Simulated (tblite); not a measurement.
Record of a relaxation.

Compound: C6H9O (doublet state).
Bonds: C1–C2 (double), C2–C3, C3–O4 (double), C3–C5, C5–C6, C5–C7. Hydrogens: H8, H9 on C1; H10 on C2; H11, H12, H13 on C6; H14, H15, H16 on C7.
Bond orders are those of one Lewis drawing.

Computed with GFN2-xTB (tblite), gas phase: L-BFGS steps from a force-field or distance-geometry start until the largest atomic force falls under 0.01 eV/Å. 4 of its 114 geometries are shown.

Step 0: E = -582.2822 eV, largest atomic force 1.370 eV/Å
```
atom  x, y, z in Å  |  force x, y, z in eV/Å
C1      2.899   -0.398   -0.388   -0.774  -0.008   0.246
C2      1.625   -0.517    0.035    1.066  -0.261  -0.204
C3      0.618    0.497   -0.305   -1.351   0.135   0.181
O4      0.895    1.541   -0.911   -0.092  -0.385   0.409
C5     -0.784    0.226    0.120    0.900   0.509  -0.644
C6     -1.329   -1.155    0.254    0.174   0.023   0.051
C7     -1.732    1.379    0.199    0.049  -0.198   0.633
H8      3.204    0.448   -1.003   -0.168  -0.341   0.220
H9      3.651   -1.133   -0.127   -0.101   0.190  -0.070
H10     1.339   -1.358    0.673    0.015   0.386  -0.306
H11    -0.771   -1.879   -0.349    0.003   0.175   0.207
H12    -1.290   -1.470    1.306   -0.013  -0.028  -0.171
H13    -2.372   -1.196   -0.065    0.033   0.120   0.104
H14    -1.209    2.333    0.302    0.085  -0.230  -0.190
H15    -2.366    1.427   -0.689   -0.012  -0.035   0.055
H16    -2.384    1.264    1.091    0.185  -0.051  -0.522
```

Step 38: E = -582.4376 eV, largest atomic force 0.048 eV/Å
```
atom  x, y, z in Å  |  force x, y, z in eV/Å
C1      2.846   -0.420   -0.439   -0.018   0.012   0.026
C2      1.599   -0.559   -0.007   -0.014   0.003  -0.007
C3      0.620    0.550   -0.106    0.004   0.017   0.001
O4      0.990    1.704   -0.366    0.002  -0.026   0.009
C5     -0.766    0.246    0.102    0.009  -0.027  -0.005
C6     -1.282   -1.127    0.331   -0.008  -0.007   0.004
C7     -1.747    1.355    0.066    0.017  -0.017   0.002
H8      3.165    0.513   -0.873    0.007   0.012  -0.024
H9      3.572   -1.212   -0.373    0.018   0.008   0.005
H10     1.267   -1.483    0.440    0.005  -0.013   0.003
H11    -0.769   -1.865   -0.284   -0.036   0.029  -0.013
H12    -1.136   -1.418    1.377   -0.003   0.008  -0.021
H13    -2.350   -1.169    0.121    0.019  -0.009   0.025
H14    -1.230    2.311    0.030    0.010  -0.010  -0.005
H15    -2.386    1.269   -0.817   -0.001   0.002   0.012
H16    -2.400    1.313    0.940   -0.009   0.017  -0.013
```

Step 75: E = -582.4463 eV, largest atomic force 0.022 eV/Å
```
atom  x, y, z in Å  |  force x, y, z in eV/Å
C1      2.845   -0.406   -0.401    0.003  -0.001   0.006
C2      1.591   -0.571   -0.001   -0.004   0.004  -0.006
C3      0.617    0.543   -0.082    0.004   0.014  -0.003
O4      0.998    1.698   -0.322   -0.011  -0.003   0.004
C5     -0.773    0.245    0.109    0.003   0.013  -0.008
C6     -1.285   -1.129    0.343    0.004   0.010   0.002
C7     -1.747    1.356    0.026   -0.003   0.003  -0.002
H8      3.161    0.545   -0.795    0.009   0.003   0.000
H9      3.579   -1.193   -0.352    0.017  -0.008   0.001
H10     1.252   -1.516    0.397   -0.003   0.001  -0.006
H11    -0.946   -1.810   -0.439   -0.020  -0.006   0.006
H12    -0.918   -1.523    1.293   -0.011  -0.004   0.003
H13    -2.372   -1.134    0.367    0.005  -0.003  -0.002
H14    -1.221    2.303   -0.076    0.008  -0.009  -0.003
H15    -2.405    1.221   -0.836   -0.005  -0.004   0.007
H16    -2.384    1.380    0.912    0.003  -0.010   0.000
```

Step 113: E = -582.4496 eV, largest atomic force 0.008 eV/Å
```
atom  x, y, z in Å  |  force x, y, z in eV/Å
C1      2.875   -0.379   -0.307   -0.007  -0.003   0.002
C2      1.580   -0.593   -0.106    0.006   0.002   0.002
C3      0.608    0.524   -0.163    0.001   0.001   0.000
O4      0.987    1.679   -0.406   -0.003   0.000   0.001
C5     -0.777    0.235    0.073    0.001   0.000  -0.001
C6     -1.294   -1.125    0.370   -0.003  -0.002   0.001
C7     -1.745    1.353    0.016   -0.001  -0.001  -0.001
H8      3.228    0.618   -0.513    0.000  -0.002  -0.001
H9      3.606   -1.169   -0.272    0.001   0.001  -0.001
H10     1.206   -1.583    0.102    0.000   0.003  -0.003
H11    -1.080   -1.814   -0.450    0.002   0.002   0.003
H12    -0.827   -1.536    1.267   -0.001   0.000  -0.002
H13    -2.371   -1.098    0.524    0.002   0.000  -0.001
H14    -1.226    2.280   -0.212   -0.001  -0.001   0.002
H15    -2.505    1.163   -0.747    0.000   0.001   0.000
H16    -2.271    1.453    0.968    0.003   0.001  -0.001
```

Task: Summarise the path.

Result: The energy falls by 3.86 kcal/mol from step 0 to step 113; nine tenths of that is first reached at step 33. It falls at every step. The largest force goes from 1.370 to 0.008 eV/Å. Among the bonds C3–C5 changes most, from 1.490 to 1.435 Å; the atoms move by 0.370 Å rms after alignment.

What follows is the cost of the whole relaxation. The run took 0.46 s wall on one thread, Arm Neoverse V2 (aarch64), on a shared host.
